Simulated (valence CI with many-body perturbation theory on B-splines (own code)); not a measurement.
From CI to CI+MBPT in Cn⁶³⁺

Computed by valence CI with perturbative core correlation (CI+MBPT): three valence electrons over a frozen Dirac-Fock core [Kr] 4d10, a basis of 8 s, 8 p, 9 d, 9 f, 6 g, 3 h, 2 i functions for each j, with the one-electron correlation potential Σ1 (screened to all orders), the two-electron term Σ2, the three-electron term Σ3, Breit, model QED; selected single and double excitations, second order for the rest, scaled by the run's own slope (own B-spline code, finite nucleus).

No measured spectrum was set against this ion. As an estimate, large intervals hold to a few tenths of a per cent, small ones and those within an open d or f shell to about a per cent. Core correlation moves these levels by up to 12000 cm⁻¹, and in measured spectra 5 to 20 % of such shifts remained as error; rates that hang on mixing are uncertain with them. Only levels of the ground parity were solved; by the run's estimate the other parity begins above the list, which can be wrong where configurations are misplaced. The start configuration was taken from a lighter ion of the sequence.

Each rung adds one term. CI alone is the Dirac-Coulomb CI over the frozen core; QED comes last and gives the full result, which names the levels. Energies are above (4f5/2^3) J=9/2 on the same rung, in cm⁻¹.

Levels are named by their leading jj configuration (3d3/2^4 stands for four electrons in 3d with j = 3/2), which in mixed levels can hold well under half, so a name can repeat and another be missing. Letters in brackets count levels of one name in rising energy.

```csv
Level,CI alone,+ Σ1,+ Σ2,+ Σ3,+ Breit,Full
(4f5/2^3) J=3/2,81666,81743,76530,77226,82413,82423
(4f5/2^3) J=5/2,136566,136710,130886,131205,136914,136945
(4f5/2^2 4f7/2) J=11/2 [a],346093,348032,350838,350983,340583,341844
(4f5/2^2 4f7/2) J=9/2 [a],387056,389017,390286,390111,381162,382416
(4f5/2^2 4f7/2) J=13/2,425079,427113,428018,428194,412944,414229
(4f5/2^2 4f7/2) J=5/2 [a],418713,420716,419285,419519,414658,415925
(4f5/2^2 4f7/2) J=3/2 [a],420134,422141,420633,421785,417949,419217
(4f5/2^2 4f7/2) J=7/2 [a],423956,425965,425678,425473,417971,419237
(4f5/2^2 4f7/2) J=15/2,466524,468589,467501,467736,449327,450610
(4f5/2^2 4f7/2) J=7/2 [b],463537,465604,462606,462831,458228,459517
(4f5/2^2 4f7/2) J=5/2 [b],483966,486019,480992,481725,478756,480020
(4f5/2^2 4f7/2) J=1/2,485404,487470,482403,483596,479326,480597
(4f5/2^2 4f7/2) J=3/2 [b],485706,487762,482931,483886,480104,481370
(4f5/2^2 4f7/2) J=11/2 [b],494615,496693,492940,493847,481997,483274
(4f5/2^2 4f7/2) J=9/2 [b],530586,532749,526907,527191,517447,518763
(4f5/2^2 4f7/2) J=7/2 [c],658520,660868,650935,651530,647029,648409
(4f5/2 4f7/2^2) J=13/2 [a],723755,727633,732324,732491,711338,713844
(4f5/2 4f7/2^2) J=9/2 [a],766855,770789,773595,773340,755808,758330
(4f5/2 4f7/2^2) J=15/2,785527,789500,792225,792493,766669,769209
(4f5/2 4f7/2^2) J=11/2 [a],781351,785298,788263,787864,767864,770386
(4f5/2 4f7/2^2) J=7/2 [a],780980,784927,786706,786430,771142,773665
(4f5/2 4f7/2^2) J=3/2 [a],790112,794071,795113,796211,783142,785666
(4f5/2 4f7/2^2) J=5/2 [a],817669,821662,822413,822962,808228,810762
(4f5/2 4f7/2^2) J=9/2 [b],820436,824405,823214,823672,808338,810854
(4f5/2 4f7/2^2) J=1/2,837673,841680,840338,842029,828966,831498
(4f5/2 4f7/2^2) J=11/2 [b],847154,851189,850779,851213,830287,832835
(4f5/2 4f7/2^2) J=13/2 [b],852448,856463,856488,857620,833732,836262
(4f5/2 4f7/2^2) J=17/2,868802,872838,872076,872501,842640,845175
(4f5/2 4f7/2^2) J=3/2 [b],864862,868898,865138,866071,853016,855553
(4f5/2 4f7/2^2) J=5/2 [b],877192,881228,878465,878585,866623,869150
(4f5/2 4f7/2^2) J=7/2 [b],896059,900025,894168,894654,882212,884681
```

(1) How does the ionisation energy move along the ladder, and which term matters most?

Results:

(1) CI alone 4146.2, + Σ1 4150.3, + Σ2 4158.3, + Σ3 4158.3, + Breit 4156.0, + QED 4156.4 eV. The largest step is Σ2, 8.0 eV.

Run time: the calculation behind this took 84 s on one thread of Intel Xeon at 2.3 GHz. The host was shared, so the time is rough.
